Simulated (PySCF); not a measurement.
$^{15}$N shieldings along a series

GIAO PBE0/pcSseg-1 on GFN2-xTB geometries (PySCF 2.14, gas phase, non-relativistic):

```csv
SMILES,IAO charge (e) of N,σ(N) (ppm)
[H]/N=C(/CC#C[SiH3])C(C)=O,-0.393,-105.0
[H]/N=C(\CC#C[SiH3])CC=C,-0.441,-86.5
[H]/N=C(\CC#C[SiH3])C(Cl)(Cl)Cl,-0.394,-101.4
[H]/N=C(\CO)CC#C[SiH3],-0.443,-70.8
[H]/N=C(/CC#C[SiH3])C(F)F,-0.408,-82.0
[H]/N=C(\C=C)CC#C[SiH3],-0.440,-67.0
[H]/N=C(\CC#C[SiH3])CCC,-0.442,-86.2
[H]/N=C(/CC#C[SiH3])C(=O)O,-0.397,-104.0
[H]/N=C\CC#C[SiH3],-0.418,-91.5
[H]/N=C(\CC#C[SiH3])C1CC1,-0.470,-55.7
[H]/N=C(\C[SiH3])CC#C[SiH3],-0.459,-80.0
```

Problem. Fit σ(N) as a line in the IAO charge of N. How well does it hold?

Solution. σ = -297.3 − 497.4 x, with x in e; correlation -0.85, rms deviation 7.9 ppm, largest 12.4 ppm at `[H]/N=C(/CC#C[SiH3])C(F)F`. A charge says how many electrons sit at the atom, not how easily they circulate, so such a line holds only within like compounds.

Problem. A further member, `[H]/N=C(/CC#C[SiH3])C(C)C`, has x = -0.451. What does the line predict, and what does the calculation give?

Solution. The line gives -73.0 ppm; the calculation -64.3 ppm, a difference of 8.7 ppm, within the usual scatter of the fit.

Cost: 12 timed runs behind this (PBE0/pcSseg-1 NMR shielding; inputs of 13 to 22 atoms) took 14 to 63 s of wall time each (median 38 s), on one thread of Arm Neoverse V1 or Arm Neoverse V2. The hosts were shared with other jobs.
